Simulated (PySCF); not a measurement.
H₃AlO₃, triplet, geometry from GFN2-xTB (such geometries of metal compounds can be far from the true shape) (a higher spin typed on purpose: for a closed-shell molecule this is an excited state).

Here is a job for PySCF.
```python
from pyscf import gto, scf, dft, solvent

mol = gto.M(
    atom='''
Al   -0.24251462    0.06294624   -0.17757849
O    -1.17494106   -1.38910402    0.13847901
H    -1.47273170   -2.23646578    0.46559854
O     0.28567180    1.61991960   -0.78963600
H     0.78511225    2.41494186   -0.96909982
O     1.13336693   -0.29417271    0.82989464
H     1.88752817   -0.48992013    1.38212036
''',
    basis='6-31g*',
    spin=2,
    verbose=3,
)

mf = dft.UKS(mol)
mf.xc = 'pbe0'
mf = mf.ddCOSMO()
mf.with_solvent.eps = 78.3553
mf.kernel()
```

**Question.** What number of basis functions does PBE0/6-31G*, ddCOSMO(water) in PySCF give?

**Answer.** 66

**Question.** Predict the <S^2> from PBE0/6-31G*, ddCOSMO(water).

**Answer.** 2.008

**Question.** What HOMO energy does PBE0/6-31G*, ddCOSMO(water) give?

**Answer.** -3.74 eV

**Question.** Give the nuclear repulsion energy at the level PBE0/6-31G*, ddCOSMO(water).

**Answer.** 157.9858 Eh

These values belong to the state on which the SCF converged, which isn't shown to be the lowest.
